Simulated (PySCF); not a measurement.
Input for PySCF:
```python
from pyscf import gto, scf, dft

mol = gto.M(
    atom='''
Ge   -0.000000   -0.000000   -1.525124
I     0.000000    0.000000    0.920829
''',
    basis='sto-3g',
    charge=1,
    spin=0,
    verbose=4,
)

mf = dft.RKS(mol)
mf.xc = 'b97m_v'
mf.kernel()
```

Task: What does this run give for the nuclear repulsion energy, number of basis functions, HOMO energy?

Result: 
The nuclear repulsion energy is 366.9263 Eh and the number of basis functions is 45. The HOMO energy comes out as -10.44 eV.

Task: Roughly what does it cost on one core?

Result: around 14 core-seconds (rough).
